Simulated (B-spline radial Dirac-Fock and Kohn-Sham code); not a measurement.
X-ray scattering factor of Am⁴³⁺

System: americium as Am⁴³⁺, configuration [Kr] 4d10 4f6.

Method: configuration-average Dirac-Fock orbitals. Computed with an atomic code on a B-spline grid. f₀ is the Fourier transform of the spherical electron density, S the Waller-Hartree incoherent function, and s = sin θ/λ.

```
s (Å⁻¹)      f₀       S
      0  52.000   0.000
   0.05  51.945   0.041
    0.1  51.779   0.164
   0.15  51.506   0.367
    0.2  51.126   0.647
   0.25  50.644   1.001
    0.3  50.064   1.424
   0.35  49.392   1.911
    0.4  48.633   2.455
   0.45  47.794   3.052
    0.5  46.883   3.693
    0.6  44.873   5.084
    0.7  42.669   6.576
    0.8  40.338   8.122
    0.9  37.943   9.682
      1  35.545  11.225
    1.1  33.198  12.728
    1.2  30.944  14.180
    1.4  26.848  16.907
    1.6  23.417  19.405
    1.8  20.677  21.705
      2  18.558  23.833
    2.5  15.145  28.472
      3  12.982  32.166
    3.5  11.116  35.035
      4   9.392  37.292
      5   6.779  40.659
      6   5.380  43.095
```

f₀ starts at the number of electrons, 52, and has fallen to half at s ≈ 1.45 Å⁻¹. The sum of ⟨r²⟩ over the electrons is 3.002 bohr².
